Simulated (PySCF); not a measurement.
## AtO: energy against distance

Set-up: PySCF, scalar-relativistic core potentials, basis sets At cc-pVTZ-PP with ECP60, O cc-pVTZ. Energies in eV from At + O in their ground configurations at the same level. All curves are PBE0. state 1: ²Π (doublet), unpaired electrons π ↑; state 2: ⁴Σ⁻ (quartet), unpaired electrons σ ↑, π ↑↑, a second solution, started from another occupation.

```csv
R (Å),state 1,state 2
1.714,-0.840,2.2171
1.794,-1.615,1.1249
1.873,-2.019,0.3898
1.933,-2.152,0.0070
1.993,-2.182,-0.2675
2.053,-2.138,-0.4576
2.132,-2.001,-0.6107
2.232,-1.752,-0.6857
2.352,-1.404,-0.6647
2.511,-0.968,-0.5426
```

Question: Put a parabola through the three lowest points of the state 1 curve and estimate Re, k and ωe (reduced mass 14.86 u; 1 eV/Å² = 0.16022 mdyn/Å; ωe = 1302.8·√(k/μ) cm⁻¹).

Answer: Through R = 1.933, 1.993, 2.053 Å the second-order coefficient is 10.3 eV/Å², so Re ≈ 1.987 Å, k ≈ 3.29 mdyn/Å and ωe ≈ 613 cm⁻¹. A polynomial fit of higher order to the unrounded PBE0 energies gives Re = 1.984 Å, k = 3.46 mdyn/Å, ωe = 629 cm⁻¹; anharmonicity and rounding make the difference.

The higher-order fit for each curve: state 1: Re = 1.984 Å, ωe = 629 cm⁻¹, De = 2.18 eV; state 2: Re = 2.264 Å, ωe = 368 cm⁻¹, minimum 0.69 eV below the ground-state fragments.

⟨S²⟩ of the unrestricted solution departs from its pure value on part of the curve, where spin states mix. Spin–orbit coupling is left out, which matters for elements this heavy, above all for dissociation energies. The state was picked by a PBE0 search and need not be the measured ground state.
